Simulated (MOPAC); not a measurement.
MOPAC input (PM3):

```
PM3 FORCE THERMO(298,298) PRECISE LET UHF MS=0.5 GEO-OK AUX(PRECISION=9) THREADS=1
ClTe

Te    0.00000000 1    0.00000000 1   -0.56464225 1
Cl   -0.00000000 1    0.00000000 1    1.75154015 1
```

Output:

```
 *******************************************************************************
 **                                                                           **
 **                              MOPAC v23.2.5                                **
 **                                                                           **
 *******************************************************************************
 ** MOPAC's Digital Object Identifier: https://doi.org/10.5281/zenodo.6511958 **
 **                                                                           **
 ** Please cite the open-source release paper for use of this MOPAC version:  **
 ** J. E. Moussa and J. J. P. Stewart (2026)                                  **
 ** MOPAC: An open-source semiempirical molecular orbital program             **
 ** J. Open Source Softw., 11(119), 8025, https://doi.org/10.21105/joss.08025 **
 *******************************************************************************

                              PM3 CALCULATION RESULTS

 *******************************************************************************
 *  PM3        - The PM3 Hamiltonian to be used
 *  GEO-OK     - OVERRIDE INTERATOMIC DISTANCE AND OTHER SAFETY CHECKS
 *  UHF        - UNRESTRICTED HARTREE-FOCK CALCULATION
 *  MS=        - IN MECI, MAGNETIC COMPONENT OF SPIN =  0.5
 *  LET        - OVERRIDE SOME SAFETY CHECKS
 *  PRECISE    - TIGHTER CRITERIA TO BE USED
 *  FORCE      - FORCE CALCULATION SPECIFIED
 *  AUX        - OUTPUT AUXILIARY INFORMATION
 *  THERMO     - THERMODYNAMIC QUANTITIES TO BE CALCULATED
 *******************************************************************************
PM3 FORCE THERMO(298,298) PRECISE LET UHF MS=0.5 GEO-OK AUX(PRECISION=9) THREADS=1
 ClTe

   ATOM   CHEMICAL          X               Y               Z
  NUMBER   SYMBOL      (ANGSTROMS)     (ANGSTROMS)     (ANGSTROMS)

     1      Te          0.00000000  *   0.00000000  *  -0.56464225  *
     2      Cl         -0.00000000  *   0.00000000  *   1.75154015  *

          CARTESIAN COORDINATES

    NO.       ATOM           X           Y           Z

     1        Te          0.0000      0.0000     -0.5646
     2        Cl         -0.0000      0.0000      1.7515

 Cl: (PM3): J. J. P. STEWART, J. COMP. CHEM. 10, 209 (1989).
 Te: (PM3): J. J. P. STEWART, J. COMP. CHEM. 12, 320-341 (1991).

           Empirical Formula: Te Cl  =     2 atoms

      MOLECULAR POINT GROUP   :   C*v

          UHF CALCULATION, NO. OF ALPHA ELECTRONS =    7
                           NO. OF BETA  ELECTRONS =    6

          HEAT OF FORMATION =     -11.014335 KCALS/MOLE

          CARTESIAN COORDINATE DERIVATIVES

   NUMBER  ATOM         X            Y            Z

     1      Te      0.000444     0.000000     0.000000
     2      Cl     -0.000444     0.000000     0.000000

 DIPOLE           X         Y         Z       TOTAL
 POINT-CHG.    -4.708     0.000     0.000     4.708
 HYBRID        -0.219     0.000    -0.000     0.219
 SUM           -4.927     0.000     0.000     4.927

          GRADIENT NORM =   0.00063

          MOLECULAR WEIGHT =  163.05

          ROTATIONAL CONSTANTS IN CM(-1)

          A =    0.00000000   B =    0.11325988   C =    0.11325988

           PRINCIPAL MOMENTS OF INERTIA IN UNITS OF 10**(-40)*GRAM-CM**2

          A =        0.0000   B =      247.1550   C =      247.1550

          ORIENTATION OF MOLECULE IN FORCE CALCULATION

    NO.       ATOM         X         Y         Z

     1         Te      -0.5036    0.0000    0.0000
     2         Cl       1.8126    0.0000   -0.0000

    FIRST DERIVATIVES WILL BE USED IN THE CALCULATION OF SECOND DERIVATIVES

    FOR POINT-GROUP C*v  THERE ARE  84 UNIQUE SYMMETRY FUNCTIONS.

(To convert to Hartree/Bohr^2, multiply by (10^(-21) x N x a0^2)/(4.184 x 627.51) =  0.0642)

           FORCE MATRIX IN MILLIDYNES/ANGSTROM

                 Te  1      Cl  2
 ------------------------------
    Te    1   1.098874
    Cl    2   1.098492   1.098111

          HEAT OF FORMATION =     -11.014335 KCALS/MOLE

          ZERO POINT ENERGY       0.371 KCAL/MOL

           NORMAL COORDINATE ANALYSIS (Total motion = 1 Angstrom)

   Root No.       1

                 1 Sig

                 259.2

           1   -0.2174
           2    0.0000
           3    0.0000
           4    0.7826
           5   -0.0000
           6   -0.0000

           MASS-WEIGHTED COORDINATE ANALYSIS (NORMAL COORDINATES)

   Root No.       1

                 1 Sig

                 259.2

           1   -0.4663
           2    0.0000
           3    0.0000
           4    0.8846
           5   -0.0000
           6   -0.0000

          DESCRIPTION OF VIBRATIONS

 VIBRATION          1    1Sig        ATOM PAIR     ENERGY CONTRIBUTION    RADIAL
 FREQUENCY           259.23         Te1 -- Cl2        +100.0% (100.0%)    100.0%
 TRANSITION DIPOLE   1.1373
 TRAVEL (Ang.)       0.0968
 REDUCED MASS       27.7444
 EFFECTIVE MASS     50.6334
 FORCE CONSTANT      1.0985

      SYMMETRY NUMBER FOR POINT-GROUP C*v =  1

          SYSTEM IS A GROUND STATE

 ClTe

          MOLECULE IS LINEAR

          THERE ARE  1 GENUINE VIBRATIONS IN THIS SYSTEM
          THIS THERMODYNAMICS CALCULATION IS LIMITED TO
          MOLECULES WHICH HAVE NO INTERNAL ROTATIONS

                    CALCULATED THERMODYNAMIC PROPERTIES
                                          *
   TEMP. (K)   PARTITION FUNCTION   H.O.F.    ENTHALPY  HEAT CAPACITY ENTROPY
                                   KCAL/MOL   CAL/MOLE    CAL/K/MOL  CAL/K/MOL

 298.00  VIB.     0.1401D+01                   296.9569     1.7469     1.6661
         ROT.     0.1829D+04                   592.1869     1.9872    16.9138
         INT.     0.2561D+04                   889.1438     3.7341    18.5799
         TRA.     0.2013D+28                  1480.4672     4.9680    41.1731
         TOT.                      -11.014    2369.6110     8.7021    59.7530

   *: NOTE: HEATS OF FORMATION ARE RELATIVE TO THE
            ELEMENTS IN THEIR STANDARD STATE AT 298K
              (=  Standard Enthalpy of Formation).

            Hvib:  Zero-point energy is not included.
                   frequencies of less than zero cm-1 are not included.
            Hrot = (3/2)RT
            Htra = (3/2)RT + pV = (5/2)RT

            Heat capacity is Cp, not Cv

          For more information, see: HTTP://OpenMOPAC.net/Manual/thermochemistry.html

           FORCE CONSTANT IN CARTESIAN COORDINATES (Millidynes/A)

    ATOM   CHEMICAL       X               Y               Z
   NUMBER   SYMBOL  FORCE CONSTANT  FORCE CONSTANT  FORCE CONSTANT

      1      Te        1.098492        0.000649        0.000649
      2      Cl        1.098492        0.000649        0.000649

 **********************
 *                    *
 * JOB ENDED NORMALLY *
 *                    *
 **********************

 == MOPAC DONE ==
```
